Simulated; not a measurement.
Consider the ligand exchange at the Sn–C bond: `C=[C]([AlH2])[SnH3]` + `OCS` → `SC[O][SnH3]` + `C=[CH][AlH2]`.

Computed with an electronic-structure code on PBE0-D4/def2-TZVP structures; ΔE is electronic, products minus reactants. CBS: MP2 limit from def2 TZ/QZ plus the TZ coupled-cluster correction, frozen cores. Functionals use def2-TZVPP. Elements past krypton have def2 core potentials. For Sn outer-core shells are correlated without core-valence functions, which leaves a few kJ/mol of doubt a bond. One conformer a species, not always the lowest.

`C=[C]([AlH2])[SnH3]`:

```xyz
11

C    -0.279    1.450    0.672
C    -0.118    0.326   -0.041
Al   -0.671    0.367   -1.899
Sn    0.722   -1.372    0.943
H    -0.702    2.356    0.232
H    -0.006    1.548    1.725
H    -1.277    1.726   -2.458
H    -0.519   -0.919   -2.818
H    -0.368   -2.688    0.902
H     2.171   -1.853    0.173
H     1.047   -0.941    2.568
```

`OCS`:

Cartesian coordinates in Å:
```
O -0.801 0.344 0.887
C 0.020 0.268 -0.251
S 0.095 -1.417 -0.862
H -0.784 1.251 1.208
H -0.384 0.846 -1.092
H 1.035 0.621 -0.044
H 0.818 -1.913 0.155
```

`SC[O][SnH3]`:

Z-matrix (Å, degrees):
```
C
O 1 1.377
S 1 1.827 2 114.9
H 1 1.100 2 113.2 3 117.9
H 1 1.093 2 109.0 3 -121.7
Sn 2 1.990 1 119.4 3 -45.8
H 3 1.344 1 96.2 2 -65.0
H 6 1.705 2 107.9 1 -37.8
H 6 1.701 2 109.8 1 86.5
H 6 1.704 2 100.3 1 -155.9
```

`C=[CH][AlH2]`:

```xyz
8

C     0.631    0.936   -0.795
C     0.075   -0.270   -0.641
Al   -0.649   -0.777    1.084
H     0.690    1.648    0.027
H     1.054    1.279   -1.738
H     0.058   -0.917   -1.518
H    -1.324   -2.193    1.331
H    -0.535    0.294    2.250
```

| species | r2SCAN energy (Eh) |
| --- | --- |
| `C=[C]([AlH2])[SnH3]` | -537.11416 |
| `OCS` | -513.88442 |
| `SC[O][SnH3]` | -729.46250 |
| `C=[CH][AlH2]` | -321.55706 |

**Question.** Work out ΔE.

**Answer.** ΔE = (-729.46250) + (-321.55706) − (-537.11416) − (-513.88442) = -0.02098 Eh = -55.1 kJ/mol. CCSD(T)/CBS gives -48.1 kJ/mol.

Largest T1 diagnostic among the species: 0.014.

From PBE to PBE0 (25 % exact exchange), in def2-TZVPP and without D4, ΔE moves by +3.6 kJ/mol. In def2-TZVPP, CCSD(T) changes the Hartree–Fock value by +9.4 kJ/mol (the triples alone add −0.2 kJ/mol) and MP2 changes it by +11.3 kJ/mol.

Wall times of runs on species here (7 to 11 atoms): PBE0-D4/def2-TZVPP single point (4 runs), 1.2 to 3.2 s each on 2 to 4 threads; PBE0-D4/def2-TZVP relaxation (4 runs), 11 to 28 s each on 2 to 4 threads; CCSD(T)/def2-TZVPP single point (4 runs), 12 s to 2.9 min each on 2 to 4 threads; PBE0-D4/def2-TZVP vibrational analysis (2 runs), 35 s to 1.8 min each on 2 threads. They ran on Arm Neoverse V1 or Intel Xeon Platinum 8488C (where recorded). Some hosts were shared with other jobs. The program was a development build.
